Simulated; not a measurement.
Stepwise reaction of `C[Si](C)(F)F` with hydrogen fluoride, as a gas-phase model of exchange steps in deposition or etching. ΔE in kJ/mol; ΔG adds harmonic PBE0-D4 terms to CCSD(T)/CBS, at 1 bar.

Isolated molecules relaxed with PBE0-D4/def2-TZVP; ΔE leaves out vibrations. CCSD(T)/CBS adds triple-zeta CCSD(T) − MP2 to the extrapolated MP2 energy (def2 sets, frozen cores). This one scheme is used for every species. Functionals use def2-TZVPP. B3LYP here is the variant with VWN-RPA as its local correlation; programs differ in this.

| step | reaction | PBE-D4 | B3LYP-D4 | ωB97M-V | CCSD(T)/CBS | ΔG(500 K) |
| --- | --- | --- | --- | --- | --- | --- |
| 1 | `C[Si](C)(F)F` + H–F → `C[Si](F)(F)F` + CH₄ | -144.3 | -157.3 | -155.1 | -153.5 | -144.5 |
| 2 | `C[Si](F)(F)F` + H–F → `F[Si](F)(F)F` + CH₄ | -120.0 | -133.4 | -131.4 | -132.5 | -119.8 |

(1) By hand: ΔE of the 2 steps together at CCSD(T)/CBS.

## Answers

(1) (-153.5) + (-132.5) = -286.0 kJ/mol, or -143.0 kJ/mol a step.

In ΔE each step is higher than the one before. All are downhill at CCSD(T)/CBS. ΔG lies between -144.5 and -119.8 kJ/mol a step. PBE-D4 differs from CCSD(T)/CBS by 9.2 to 12.5 kJ/mol a step. Isolated molecules leave out the surface, adducts and barriers. Largest T1 diagnostic: 0.011.

Wall-clock times of runs on species here (2 to 11 atoms): PBE-D4/def2-TZVPP single point (5 runs), 0.2 to 2.3 s each; CCSD(T)/def2-TZVPP single point (5 runs), 0.25 s to 2.7 min each. They ran on 2 to 4 threads of Arm Neoverse V2 (where recorded). Some hosts were shared, so the times are rough. The program was a development build.
